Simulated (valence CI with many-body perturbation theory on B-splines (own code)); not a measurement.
Results of a calculation; reference values are marked as such.
Level structure of Es¹⁷⁺

Level of theory: relativistic CI+MBPT: four valence electrons over a frozen Dirac-Fock core [Xe] 4f14 5d10, a basis of 8 s, 8 p, 9 d, 9 f, 6 g, 3 h, 2 i functions for each j, with the one-electron correlation potential Σ1, the two-electron term Σ2, the three-electron term Σ3, Breit, model QED; selected CI, second order for the rest, scaled by the run's own slope (own B-spline code, finite nucleus).

No measured spectrum was set against this ion. As an estimate, terms of the open shell hold to a few per cent of their energy, and close levels can change places; configurations with another count of f electrons can be misplaced by thousands of cm⁻¹. Core correlation moves these levels by up to 20000 cm⁻¹, and in measured spectra 5 to 20 % of such shifts remained as error; rates that hang on mixing are uncertain with them.

Levels 46 to 81 of 81, with energies above the lowest level, (5f5/2^2 6s^2) J=4. "Leading %" is the weight of the configuration and term that name the level; weights of strongly mixed levels are sums over their largest components and can fall short. In the jj column 3d3/2^4 stands for four electrons in 3d with j = 3/2.

```tsv
No.	Configuration	Term	J	E (cm⁻¹)	Leading %	Leading jj	Second component
46	5f2.6s.6p	5F°	4	247670	11	5f5/2 5f7/2 6s 6p1/2 (73 %)	11 % 5f2.6s.6p 5G°
47	5f2.6s.6p	5F°	1	248480	23	5f5/2^2 5f7/2 6s (37 %)	20 % 5f2.6s.6p 3D°
48	5f3.6s	3K°	6	248790	23	5f5/2^2 5f7/2 6s (53 %)	20 % 5f3.6s 3H°
49	5f3.6s	3D°	3	249180	17	5f5/2 5f7/2 6s 6p1/2 (32 %)	16 % 5f3.6s 5D°
50	5f3.6s	5F°	5	249490	30	5f5/2 5f7/2^2 6s (42 %)	20 % 5f3.6s 5G°
51	5f3.6s	5D°	0	250890	61	5f5/2^2 5f7/2 6s (98 %)	38 % 5f3.6s 3P°
52	5f2.6s.6p	5I°	6	251080	31	5f5/2 5f7/2 6s 6p1/2 (65 %)	28 % 5f2.6s.6p 5H°
53	5f2.6s.6p	5F°	2	251420	20	5f5/2^2 6s 6p1/2 (28 %)	17 % 5f3.6s 3F°
54	5f3.6s	3G°	3	251640	20	5f5/2^2 5f7/2 6s (49 %)	10 % 5f3.6s 3D°
55	5f3.6s	5D°	2	252620	32	5f5/2^2 5f7/2 6s (72 %)	18 % 5f3.6s 3D°
56	5f3.6s	5D°	1	253410	55	5f5/2^2 5f7/2 6s (65 %)	8 % 5f3.6s 3D°
57	5f3.6s	3K°	7	253590	57	5f5/2^2 5f7/2 6s (57 %)	19 % 5f3.6s 3L°
58	5f2.6s.6p	5D°	0	253750	59	5f5/2^2 6s 6p1/2 (67 %)	16 % 5f2.6s.6p 3P°
59	5f.6s2.6p	3F	3	256630	43	5f5/2 6s^2 6p3/2 (98 %)	29 % 5f.6s2.6p 1F
60	5f3.6s	3I°	5	257280	26	5f5/2^2 5f7/2 6s (44 %)	20 % 5f3.6s 5F°
61	5f3.6s	1K°	7	257390	46	5f5/2^2 5f7/2 6s (80 %)	22 % 5f3.6s 3L°
62	5f3.6s	3I°	6	258120	53	5f5/2 5f7/2^2 6s (69 %)	15 % 5f3.6s 3K°
63	5f3.6s	5G°	5	259380	47	5f5/2 5f7/2^2 6s (78 %)	34 % 5f3.6s 3H°
64	5f3.6s	3D°	2	259930	21	5f5/2 5f7/2^2 6s (48 %)	16 % 5f3.6s 3F°
65	5f3.6s	3G°	4	260870	26	5f5/2 5f7/2^2 6s (61 %)	20 % 5f3.6s 5F°
66	5f3.6s	3G°	3	261340	42	5f5/2^2 5f7/2 6s (66 %)	14 % 5f3.6s 5D°
67	5f3.6s	5D°	2	261490	13	5f5/2 5f7/2 6s 6p1/2 (34 %)	12 % 5f2.6s.6p 3D°
68	5f3.6s	3P°	1	261720	24	5f5/2^2 5f7/2 6s (41 %)	19 % 5f3.6s 1P°
69	5f3.6s	3H°	4	262860	24	5f5/2^2 5f7/2 6s (44 %)	21 % 5f3.6s 3F°
70	5f3.6s	3L°	8	263020	39	5f5/2^2 5f7/2 6s (54 %)	25 % 5f3.6s 3K°
71	5f.6s2.6p	3F	2	263840	46	5f5/2 6s^2 6p3/2 (96 %)	37 % 5f.6s2.6p 3D
72	5f2.6s.6p	3H°	4	264270	24	5f5/2 5f7/2 6s 6p1/2 (55 %)	11 % 5f3.6s 5D°
73	5f3.6s	3D°	3	264730	34	5f5/2 5f7/2^2 6s (60 %)	28 % 5f3.6s 3G°
74	5f2.6s.6p	5D°	2	265730	13	5f5/2 5f7/2 6s 6p1/2 (34 %)	12 % 5f3.6s 1D°
75	5f2.6s.6p	5G°	5	265750	13	5f5/2 5f7/2 6s 6p1/2 (75 %)	10 % 5f2.6s.6p 3H°
76	5f3.6s	3H°	6	265900	45	5f5/2 5f7/2^2 6s (69 %)	33 % 5f3.6s 3I°
77	5f2.6s.6p	5G°	4	266430	15	5f5/2 5f7/2 6s 6p1/2 (47 %)	13 % 5f3.6s 1G°
78	5f3.6s	5G°	6	266570	35	5f5/2 5f7/2 6s 6p1/2 (36 %)	22 % 5f2.6s.6p 5G°
79	5f2.6s.6p	3I°	5	266610	27	5f5/2 5f7/2 6s 6p1/2 (72 %)	10 % 5f3.6s 3H°
80	5f2.6s.6p	5D°	1	267440	28	5f5/2 5f7/2 6s 6p1/2 (39 %)	20 % 5f3.6s 3D°
81	5f.6s2.6p	3G	4	267480	56	5f5/2 6s^2 6p3/2 (85 %)	24 % 5f.6s2.6p 3F
```

Where two levels of one J and parity lie close, their mixing, g and order are uncertain.

Cost: the calculation behind this took 9.9 min of wall time on one thread of Intel Xeon at 2.3 GHz. The host was shared with other jobs.
